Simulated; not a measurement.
Rn0.5+, configuration [Kr] 4d(up 5, down 4.5) 4f14 5s2 5p6 5d10 6s2 6p6 (fractional occupations, a model configuration).

Method: scalar-relativistic Kohn-Sham, PBE, spin-polarised, spherical densities, point nucleus; computed with a radial shooting solver on a logarithmic mesh with Libxc functionals.

Energy parts (eV):
part                       energy
total                  -640744.58
kinetic                 735444.45
electron-nucleus      -1607142.59
Hartree                 242344.08
exchange-correlation    -11390.52

Orbitals (lengths in bohr, moments of r in powers of bohr):
| orbital | occ. | eigenvalue (eV) | <r^2> |
|---|---|---|---|
| 1s up | 1 | -98673.46 | 0.0003147 |
| 1s down | 1 | -98673.45 | 0.0003147 |
| 2s up | 1 | -17984.87 | 0.004746 |
| 2s down | 1 | -17984.40 | 0.004746 |
| 2p up | 3 | -15246.25 | 0.004119 |
| 2p down | 3 | -15245.85 | 0.004119 |
| 3s up | 1 | -4424.532 | 0.03044 |
| 3s down | 1 | -4424.325 | 0.03044 |
| 3p up | 3 | -3650.497 | 0.03195 |
| 3p down | 3 | -3650.271 | 0.03195 |
| 3d up | 5 | -2911.203 | 0.02650 |
| 3d down | 5 | -2910.826 | 0.02650 |
| 4s up | 1 | -1067.312 | 0.1430 |
| 4s down | 1 | -1066.445 | 0.1430 |
| 4p up | 3 | -813.5675 | 0.1648 |
| 4p down | 3 | -812.7215 | 0.1648 |
| 4d up | 5 | -535.5665 | 0.1820 |
| 4d down | 4.5 | -534.7369 | 0.1821 |
| 4f up | 7 | -232.6394 | 0.1933 |
| 4f down | 7 | -231.9430 | 0.1935 |
| 5s up | 1 | -212.0391 | 0.6523 |
| 5s down | 1 | -211.8477 | 0.6528 |
| 5p up | 3 | -137.2214 | 0.8369 |
| 5p down | 3 | -137.0915 | 0.8376 |
| 5d up | 5 | -54.3707 | 1.279 |
| 5d down | 5 | -54.2943 | 1.281 |
| 6s up | 1 | -27.3781 | 3.718 |
| 6s down | 1 | -27.3494 | 3.722 |
| 6p up | 3 | -12.3357 | 6.298 |
| 6p down | 3 | -12.3219 | 6.306 |

The highest occupied level is 6p down at -12.322 eV. The density falls to 0.001 e/bohr^3 at r = 4.38 bohr. Summed over all electrons, <r^2> = 70.64 bohr^2, which gives a Langevin (diamagnetic) susceptibility term of -55.9 x 10^-6 cm^3/mol. Spin moment in Bohr magnetons: 0.5.

Time and hardware: the calculation behind this needed 0.32 s of wall time on one thread (processor not recorded).
